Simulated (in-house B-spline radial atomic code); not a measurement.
Successive ionisation energies of rutherfordium; each step leads to the configuration of the next row (after the last: [Xe] 4f14 5d10 5f5/2(1) 6s2). Dirac energy differences include first-order Breit, QED and recoil terms. NIST's values go from ground level to ground level; the uncertainty of those that are theory runs from under 0.1 % in few-electron ions to several per cent in heavy many-electron ones. Computed with a B-spline radial code for spherical atoms: Dirac-Hartree-Fock, jj configuration that fills j = l - 1/2 first, finite nuclei.

For ions that NIST doesn't list, the configuration is carried over from the isoelectronic series.

A number in brackets counts the electrons of a j subshell.

| ion | configuration | ionisation energy (eV) | highest orbital | largest mean radius (bohr) |
| --- | --- | --- | --- | --- |
| Rf18+ | [Xe] 4f14 5d10 5f5/2(6) 6s2 | 384.0 | 5f5/2 | 0.98903 |
| Rf19+ | [Xe] 4f14 5d10 5f5/2(5) 6s2 | ? | ? | ? |
| Rf20+ | [Xe] 4f14 5d10 5f5/2(4) 6s2 | 442.8 | 5f5/2 | 0.96656 |
| Rf21+ | [Xe] 4f14 5d10 5f5/2(3) 6s2 | ? | ? | ? |
| Rf22+ | [Xe] 4f14 5d10 5f5/2(2) 6s2 | 503.9 | 5f5/2 | 0.94542 |

Problem. Fill in the row of Rf19+.

Solution. ionisation energy (eV): 413.1; highest orbital: 5f5/2; largest mean radius (bohr): 0.97762.

Problem. Fill in the row of Rf21+.

Solution. ionisation energy (eV): 473.0; highest orbital: 5f5/2; largest mean radius (bohr): 0.95583.

Timing: 6 timed runs behind this took 0.91 to 1.4 s of wall time each (median 1.3 s), on one thread (processor not recorded).
